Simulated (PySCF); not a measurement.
How methods differ on the ionisation energy of Am⁸²⁺

Am⁸²⁺ [Ne] 3s2 3p1 (2P) → Am⁸³⁺ [Ne] 3s2 (1S), as a difference of total energies. Computed with PySCF 2.14 in an uncontracted even-tempered set (16 s from 30 bohr⁻², ratio 2.5; 13 p from 38 bohr⁻², ratio 2.5; 4 d from 140 bohr⁻², ratio 2.7; 4 f from 220 bohr⁻², ratio 2.7), with scalar relativity by spin-free X2C-1e. Correlated levels: outer shells: 1s2 frozen; virtual orbitals above 40 to 60 times the deepest correlated orbital energy dropped. The calculations carry no spin-orbit coupling.

| method | ionisation energy (eV) |
| --- | --- |
| UHF | 11720.7 |
| MP2 (outer shells) | 11721.6 |
| SCS-MP2 (outer shells) | 11721.5 |
| CCSD (outer shells) | 11721.6 |
| CCSD(T) (outer shells) | 11721.6 |

A first-order spin-orbit estimate (lowest level to lowest level, LS coupling) adds 725.0 eV.

Breit and QED terms and the two-electron picture change are absent.

First order in ζ underestimates the shift of j = l − 1/2 levels at high Z.

For comparison: 12600 ± 170 eV (theoretical estimate listed by NIST; NIST Atomic Spectra Database, ionization energies).
